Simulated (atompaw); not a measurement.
## P (Z = 15): PAW (atompaw) pseudisation with PBE, scalar-relativistic reference atom.

P (Z = 15), PAW, made with atompaw 4.2.0.5 (PBE, scalar-relativistic). Core [Ne], reference 3s2 3p3. Waves: 3s (bound): rc 2.20 bohr; 3s channel at -0.2 Ry: rc 1.60 bohr; 3p (bound): rc 2.20 bohr; 3p channel at -0.02 Ry: rc 2.20 bohr; 3d channel at 0.05 Ry: rc 2.20 bohr; 3d channel at 0.95 Ry: rc 2.20 bohr. Local part: bessel scheme, radius 2.00 bohr. Core correction: smooth core density matched at 2.00 bohr. Augmentation charge: sinc compensation charge, radius 2.15 bohr; PAW radius 2.20 bohr; waves and projectors: custom polynom gramschmidtortho.

All-electron outer shells of the reference configuration (PBE, scalar-relativistic, ld1.x):

```tsv
shell	level (eV)	outermost node (bohr)	outermost maximum (bohr)
2s	-173.99	0.14	0.42
2p	-124.49	–	0.36
3s	-13.97	0.65	1.58
3p	-5.51	0.64	1.83
```

Results:

```
Cutoffs needed                                           : 10 Ry and 12 Ry (the cutoffs (Ry, on a coarse ladder) from which the occupation-weighted sum of valence levels, in a spherical-Bessel basis at the reference potential, stays within 10 and 1 mRy of its value at 400 Ry)
Ghost test                                               : no extra level below or beside the all-electron valence levels (s, p, d, f tested) (spherical-Bessel basis up to 400 Ry, 20 bohr box)
Lowest eigenvalue of the overlap operator                : 0.11 (s channel)
Overlap eigenvalues printed by atompaw (projector basis) : 0.23, 0.391, 1.49, 3.1, 3.51, 7.2
Share of each valence orbital outside the PAW sphere     : 3s 29 %, 3p 49 %
```

Generation and tests took about 1.7 s on one core of a shared server CPU.
